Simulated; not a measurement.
One change: `C[N](C)[Ga]([F])[N](C)C` becomes `C[N](C)[In]([F])[N](C)C`.

PBE0-D4/def2-TZVP geometries, multiplicity 1. Each molecule was computed in one conformer, which needn't be the lowest.

Elements past krypton have def2 core potentials. Scalar relativity is left out up to krypton.

```
                             property  `C[N](C)[Ga]([F])[N](C)C`
HOMO energy (ωB97M-V/def2-TZVPP) / eV                      -8.37
   LUMO energy (PBE0/def2-TZVPP) / eV                      -0.08
    HOMO energy (PBE/def2-TZVPP) / eV                      -4.82
  HOMO–LUMO gap (PBE/def2-TZVPP) / eV                       3.77
LUMO energy (ωB97M-V/def2-TZVPP) / eV                       1.71
 HOMO–LUMO gap (PBE0/def2-TZVPP) / eV                       6.02
```

Task: Give the same properties after the change, and the shifts. (Best estimate.)

Result: Computed: 
```
                             property  `C[N](C)[In]([F])[N](C)C`  shift
HOMO energy (ωB97M-V/def2-TZVPP) / eV                      -8.29   0.08
   LUMO energy (PBE0/def2-TZVPP) / eV                      -1.24  -1.16
    HOMO energy (PBE/def2-TZVPP) / eV                      -4.78   0.04
  HOMO–LUMO gap (PBE/def2-TZVPP) / eV                       2.64  -1.13
LUMO energy (ωB97M-V/def2-TZVPP) / eV                       0.49  -1.22
 HOMO–LUMO gap (PBE0/def2-TZVPP) / eV                       4.79  -1.23
```

With PBE0 the HOMO rises by 0.06 eV and the LUMO falls by 1.16 eV, so the gap narrows by about 1.22 eV. PBE moves the HOMO by 0.04 eV and ωB97M-V by 0.08 eV.

Positive LUMOs are unbound, so they and the gaps depend on the basis.

Wall-clock times of runs on species here (20 atoms): PBE0-D4/def2-TZVPP single point (2 runs), 3.1 to 6 s each; B97M-V/def2-TZVPP single point (2 runs), 6 to 7.5 s each; wB97M-V/def2-TZVPP single point (2 runs), 5.5 to 10 s each; PBE0-D4/def2-TZVP relaxation (2 runs), 19 to 54 s each. They ran on one NVIDIA H100 GPU, with 4 threads of AMD EPYC 7R13. The hosts and some GPUs were shared, so the times are rough. The program was a development build.
